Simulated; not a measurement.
All-electron atom: the actinium ion Ac30+ in [Kr] 4d10 4f13 (the NIST ground configuration).

Method: non-relativistic Kohn-Sham, TPSS, spin-polarised, spherical densities, point nucleus; open shells are filled with parallel spins first (spin-orbit coupling, left out, can overturn this in heavy ions); meta-GGA in the generalised Kohn-Sham scheme; relativity is left out, which matters for an element this heavy; computed with a radial shooting solver on a logarithmic mesh with Libxc functionals.

Energy parts (eV):
total: -634593.92
kinetic: 634493.73
electron-nucleus: -1453583.19
Hartree: 194820.63
exchange-correlation: -10325.09

Orbitals (lengths in bohr, moments of r in powers of bohr; r(max) is where P^2 peaks; r(90%) holds 90 % of the orbital's charge):
| orbital | occ. | eigenvalue (eV) | r(90%) | r(max) |
|---|---|---|---|---|
| 1s up | 1 | -94676.84 | 0.0302 | 0.01128 |
| 1s down | 1 | -94676.84 | 0.0302 | 0.01128 |
| 2s up | 1 | -17002.06 | 0.109 | 0.06107 |
| 2s down | 1 | -17002.01 | 0.109 | 0.06107 |
| 2p up | 3 | -16455.66 | 0.0968 | 0.04730 |
| 2p down | 3 | -16455.63 | 0.0968 | 0.04730 |
| 3s up | 1 | -4853.463 | 0.258 | 0.1653 |
| 3s down | 1 | -4852.050 | 0.258 | 0.1653 |
| 3p up | 3 | -4589.243 | 0.250 | 0.1550 |
| 3p down | 3 | -4587.967 | 0.250 | 0.1550 |
| 3d up | 5 | -4098.501 | 0.225 | 0.1210 |
| 3d down | 5 | -4097.581 | 0.225 | 0.1210 |
| 4s up | 1 | -1790.816 | 0.533 | 0.3597 |
| 4s down | 1 | -1789.270 | 0.533 | 0.3597 |
| 4p up | 3 | -1669.568 | 0.538 | 0.3564 |
| 4p down | 3 | -1667.996 | 0.538 | 0.3564 |
| 4d up | 5 | -1445.319 | 0.543 | 0.3435 |
| 4d down | 5 | -1443.660 | 0.543 | 0.3436 |
| 4f up | 7 | -1138.527 | 0.539 | 0.2912 |
| 4f down | 6 | -1136.610 | 0.539 | 0.2914 |
| 5s up | 0 | -903.8235 | 0.972 | 0.6987 |
| 5s down | 0 | -903.1982 | 0.972 | 0.6991 |
| 5p up | 0 | -851.1300 | 0.995 | 0.7116 |
| 5p down | 0 | -850.5221 | 0.996 | 0.7120 |

The highest occupied level is 4f down at -1136.6 eV. The electron density at the nucleus is 5.077e+05 e/bohr^3. Virial ratio -V/T = 2.00016. For comparison, the ionisation energy in NIST's Atomic Spectra Database is 1100 eV (theoretical). In exact Kohn-Sham theory the highest level is minus the ionisation energy, but local and semilocal functionals leave it too shallow, through self-interaction and a potential that decays too fast; potentials with the right tail come closer.

The calculation behind this took 0.21 s on one thread (processor not recorded).
